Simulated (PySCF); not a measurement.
Isomers of C9H8ClN. Theory: PBE0-D3(BJ)/def2-SVP geometry optimisation, gas phase (PySCF). Energies are electronic, without zero-point or thermal terms, for one conformer each. No frequencies were run at this level. Point groups hold within 0.08 Å.

**Question.** Order them by energy at this level, lowest first, and give relative energies in kJ/mol.
A. `Cn1ccc2c(Cl)cccc21`
B. `[CH2:1]=[C:2]([Cl:3])/[CH:4]=[N:5]/[c:6]1[cH:7][cH:8][cH:9][cH:10][cH:11]1` with C1–C2–C4–N5 -179°, C4–N5–C6–C7 39°
C. `[CH2:1]=[C:2]([Cl:3])/[CH:4]=[N:5]\[c:6]1[cH:7][cH:8][cH:9][cH:10][cH:11]1` with C1–C2–C4–N5 27°, C4–N5–C6–C7 -116°
D. `[CH2:1]=[C:2]1[CH:3]=[C:4]([Cl:5])/[C:6]1=[CH:7]\[CH2:8][CH2:9][C:10]#[N:11]` with C6–C7–C8–C9 -102°, C7–C8–C9–C10 64°
E. `Cc1cc(Cl)cc2cccn12`
F. `[CH2:1]=[CH:2]/[N:3]=[CH:4]/[c:5]1[cH:6][cH:7][cH:8][cH:9][c:10]1[Cl:11]` with C1–C2–N3–C4 180°, N3–C4–C5–C6 0°
G. `[CH3:1][C:2]#[C:3][CH2:4][c:5]1[cH:6][cH:7][n:8][cH:9][c:10]1[Cl:11]` with C3–C4–C5–C6 0°
H. `[CH2:1]=[C:2]1[CH:3]=[C:4]([Cl:5])/[C:6]1=[CH:7]/[CH2:8][CH2:9][C:10]#[N:11]` with C6–C7–C8–C9 109°, C7–C8–C9–C10 179°

**Answer.** A (0.0), E (27.4), F (138.1), B (152.4), C (171.4), G (218.0), D (350.3), H (353.2).

As drawn, the lowest has an aromatic ring, which the highest lacks; the highest has a four-membered ring, a C≡N group and a C=C bond outside aromatic rings, which the lowest lacks. Neighbours about 10 kJ/mol apart or less (C=C1C=C(Cl)/C1=C\CCC#N and C=C1C=C(Cl)/C1=C/CCC#N) can change places with a better method, another conformer or zero-point energy. C=C(Cl)/C=N/c1ccccc1 and C=C(Cl)/C=N\c1ccccc1 are stereoisomers, 19.0 kJ/mol apart in the conformers taken. C=C1C=C(Cl)/C1=C\CCC#N and C=C1C=C(Cl)/C1=C/CCC#N are stereoisomers, 2.9 kJ/mol apart in the conformers taken.

| SMILES | E (Eh) | E rel (kJ/mol) | dipole (D) | point group | A, B, C (MHz) |
| --- | --- | --- | --- | --- | --- |
| Cn1ccc2c(Cl)cccc21 | -861.70308 | 0.0 | 3.93 | Cs | 1821, 766.5, 541.3 |
| Cc1cc(Cl)cc2cccn12 | -861.69264 | 27.4 | 2.32 | Cs | 1842, 706.4, 512.2 |
| C=C/N=C/c1ccccc1Cl | -861.65047 | 138.1 | 0.86 | Cs | 1516, 590.6, 425.0 |
| C=C(Cl)/C=N/c1ccccc1 | -861.64502 | 152.4 | 2.51 | C1 | 2775, 420.9, 377.9 |
| C=C(Cl)/C=N\c1ccccc1 | -861.63781 | 171.4 | 1.70 | C1 | 2420, 496.7, 472.6 |
| CC#CCc1ccncc1Cl | -861.62005 | 218.0 | 2.86 | – | 1540, 555.6, 410.4 |
| C=C1C=C(Cl)/C1=C\CCC#N | -861.56964 | 350.3 | 3.51 | C1 | 1169, 759.3, 582.6 |
| C=C1C=C(Cl)/C1=C/CCC#N | -861.56856 | 353.2 | 3.65 | C1 | 1810, 417.5, 348.7 |

**Question.** As an exercise, what shares would exp(−E/RT) give at 2000 K from these electronic energies alone (no entropy, no degeneracies)?

**Answer.** RT = 16.629 kJ/mol: Cn1ccc2c(Cl)cccc21 83.8 %, Cc1cc(Cl)cc2cccn12 16.1 %, C=C/N=C/c1ccccc1Cl under 0.1 %, C=C(Cl)/C=N/c1ccccc1 under 0.1 %, C=C(Cl)/C=N\c1ccccc1 under 0.1 %, CC#CCc1ccncc1Cl under 0.1 %, C=C1C=C(Cl)/C1=C\CCC#N under 0.1 %, C=C1C=C(Cl)/C1=C/CCC#N under 0.1 %.

Run times: 8 timed runs behind this (PBE0-D3(BJ)/def2-SVP geometry optimisation; inputs of 19 atoms) needed 2.8 to 7.4 min of wall time each (median 4.4 min), on one thread of Arm Neoverse V1 (where recorded). Some hosts were shared with other jobs, which can slow a run.
